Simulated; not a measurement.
## Calibrating HF/def2-SVP on molecular compounds of S

The atomisation energy (no zero-point term) in kJ/mol of 7 molecular compounds of S: x at HF/def2-SVP, y at CCSD(T)/CBS estimate. Shapes, held fixed at every level: PBE0-D4/def2-TZVP. Flexible molecules stand in one conformer, not always the lowest. Programs: an electronic-structure code.

```
                      molecule  x (kJ/mol)  y (kJ/mol)
                   Si(OH)3(SH)        2344        3527
   C2H6S2 (dimethyl disulfide)        2505        3484
BSiH5SO2 (SMILES OB(O)S[SiH3])        2721        3730
    C3H6S ((methylthio)ethene)        2848        3833
  C2H8S2Si (SMILES C[SiH2]SSC)        3273        4471
        C3H8S (2-propanethiol)        3379           ?
  C3H8SSi (SMILES C=CCS[SiH3])        3583        4778
```

Fit y = c + s·x to the known rows and predict y for C3H8S.


1. Means of the 6 rows: x = 2879.00, y = 3970.5.
2. Σ(Δx)² = 1102878, Σ(Δx·Δy) = 1227162, so the slope is 1227162/1102878 = 1.1127.
3. Intercept: 3970.5 − (1.1127) × 2879.00 = 767.0. The largest residual of the fit is 152.
4. C3H8S: 767.0 + 1.1127 × 3379 = 4527 kJ/mol.

CCSD(T)/CBS estimate gives 4462 kJ/mol, so the prediction is off by +65 kJ/mol, within the largest residual. Uncorrected, HF/def2-SVP misses C3H8S by -1083 kJ/mol, and the other rows by 1092 on average. The line removes about 95 % of this miss. Hartree–Fock lacks correlation, which doesn't scale simply with the atomisation energy. Left out in turn, the other rows are missed by 120 kJ/mol on average. The CBS estimate extrapolates MP2 from def2-TZVPP and def2-QZVPP and adds CCSD(T) − MP2 in the triple-zeta set, cores frozen.

Timing: 21 timed runs behind this (inputs of 9 to 13 atoms) took 2.4 s to 4.4 min of wall time each (median 20 s), on 2 to 4 threads of various AMD EPYC and Arm Neoverse processors (where recorded), plus one NVIDIA H100 GPU for 2 of the runs. Some hosts and some GPUs were shared with other jobs. The program was a development build.
